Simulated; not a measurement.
Reactions of H7NOSi3 (`N[SiH]1O[SiH]1[SiH3]`).

Computed with an electronic-structure code on PBE0-D4/def2-TZVP structures; ΔE is electronic, products minus reactants. CCSD(T)/CBS adds triple-zeta CCSD(T) − MP2 to the extrapolated MP2 energy (def2 sets, frozen cores). This one scheme is used for every species, atoms too. No spin–orbit coupling; open shells (•) take unrestricted orbitals. Spin–orbit coupling would lower the free atoms: a little for O, Si. Elements past krypton have def2 core potentials. Bonds to Br, In are less sure, by a few kJ/mol each and by 10 to 20 or more in all where they break to atoms, as the def2 sets lack core-valence functions. Scalar relativity is left out up to krypton. One conformer a species, not always the lowest. Close contacts that the SMILES don't draw, and that count in the energies: H···Si 1.61 Å in `N[Si@H]1O[Si@@H]1[SiH3]`.

| reaction | CCSD(T)/CBS(def2) (kJ/mol) |
| --- | --- |
| `N[Si@H]1O[Si@@H]1[SiH3]` + H₂ → `[SiH3][SiH]1O[SiH2]1` + NH₃ | 13 |
| `N[Si@H]1O[Si@@H]1[SiH3]` → `N[SiH]1[SiH2]O[SiH2]1` | ? |
| `N[Si@H]1O[Si@@H]1[SiH3]` → 7 H• + N• + O• + 3 Si• | 3929 |
| `N[Si@H]1O[Si@@H]1[SiH3]` + `[Br][InH][Br]` → `[SiH3][SiH]1O[SiH2]1` + `[NH2][In]([Br])[Br]` | 22 |

Fill in the missing values. (Estimate.)

The program gave: `N[Si@H]1O[Si@@H]1[SiH3]` → `N[SiH]1[SiH2]O[SiH2]1`: -114.2 kJ/mol.

Largest T1 diagnostic: 0.015, for `[SiH3][SiH]1O[SiH2]1`.

Wall-clock times of runs on species here (2 to 12 atoms): PBE0-D4/def2-TZVP relaxation (7 runs), 0.15 to 97 s each; PBE0-D4/def2-TZVP vibrational analysis (6 runs), 0.15 s to 7.3 min each. They ran on 2 to 4 threads of various AMD EPYC and Arm Neoverse processors (where recorded). Some hosts were shared, so the times are rough. The program was a development build.
